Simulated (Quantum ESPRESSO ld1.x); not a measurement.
The radon ion Rn4+, configuration [Xe] 4f14 5d9 6s2 6p2 7s1 (not the ground configuration). All-electron calculation, scalar-relativistic Kohn-Sham, LDA (Slater exchange, Perdew-Zunger correlation), spin-polarised, spherical densities, point nucleus; open shells are filled with parallel spins first. Program: ld1.x of Quantum ESPRESSO 7.5.

Normalised radial functions P(r) = r R(r), r in bohr:

```
   r/bohr * 6s up, o 7s up (the largest magnitude, 0.868, reaches the edge; | marks zero, & curves that meet)
 0.002017                             |o*
 0.003207                             | o*
 0.005142                             | o *
 0.008178                             | o*
  0.01301                             |o*
  0.02068                            &|
   0.0329                        * o  |
  0.05274                         * o |
  0.08388                             | o*
   0.1334                             |   o  *
   0.2122                       *  o  |
   0.3374                     *   o   |
   0.5367                             |      o      *
   0.8604                             o  *
    1.368  *             o            |
    2.176         *                   |     o
    3.461                         *   |                    o
    5.505                             *      o
    8.826                             &
```

6s up: eigenvalue -69.234 eV, 5 radial nodes at r = 0.0173, 0.0702, 0.180, 0.402, 0.896 bohr, <r> = 1.69 bohr, 90 % of the charge inside 2.39 bohr. 7s up: eigenvalue -28.885 eV, 6 radial nodes at r = 0.0173, 0.0701, 0.180, 0.399, 0.865, 1.95 bohr, <r> = 3.37 bohr, 90 % of the charge inside 4.67 bohr.

Cost: the run behind this took 1.1 s of wall time on one thread of Intel Xeon at 2.6 GHz. The host was shared with other jobs, which can slow a run.
